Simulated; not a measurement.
Dispersion coefficients C6 (hartree bohr^6) between ground-configuration atoms and ions, from the Casimir-Polder integral (3/pi) of alpha_A(iw) alpha_B(iw). Calculated with a radial shooting solver on a logarithmic mesh with Libxc functionals: scalar-relativistic Kohn-Sham, PBE, spin-polarised, spherical densities, finite nucleus; open shells are filled with parallel spins first (spin-orbit coupling, left out, can overturn this in heavy ions); Fermi nuclear charge, rms radius of each element as measured or else 0.836 A^(1/3) + 0.57 fm. Response by self-consistent Sternheimer equations with the Hartree and adiabatic LDA kernel, the relativistic mass of each level held fixed and spin-orbit coupling left out. For heavy and open-shell atoms this level of theory can miss by tens of per cent.

| C6 | Dy | Rn2+ | Ni+ | Cf | Bi2+ | Ba3+ |
|---|---|---|---|---|---|---|
| Dy | 2306 |  |  |  |  |  |
| Rn2+ | 421.6 | 133.4 |  |  |  |  |
| Ni+ | 231.1 | 66.47 | 33.66 |  |  |  |
| Cf | 2062 | 407.3 | 219.9 | 1862 |  |  |
| Bi2+ | 412.2 | 125.0 | 62.74 | 395.6 | 117.5 |  |
| Ba3+ | 240.9 | 82.79 | 40.85 | 235.7 | 77.18 | 52.22 |

Static polarisabilities (bohr^3): Dy ([Xe] 4f10 6s2) 155.3, Rn2+ ([Hg] 6p4) 15.53, Ni+ ([Ar] 3d9) 9.612, Cf ([Rn] 5f10 7s2) 127.1, Bi2+ ([Hg] 6p1) 15.90, Ba3+ ([Kr] 4d10 5s2 5p5) 8.293. The combination rule 2 Ca Cb / ((alpha_b/alpha_a) Ca + (alpha_a/alpha_b) Cb) gives 2063 for Dy-Cf, against 2062 from the integral.

Cost: 6 timed runs behind this took 1.2 to 4.3 s of wall time each (median 3.2 s), on one thread (processor not recorded).
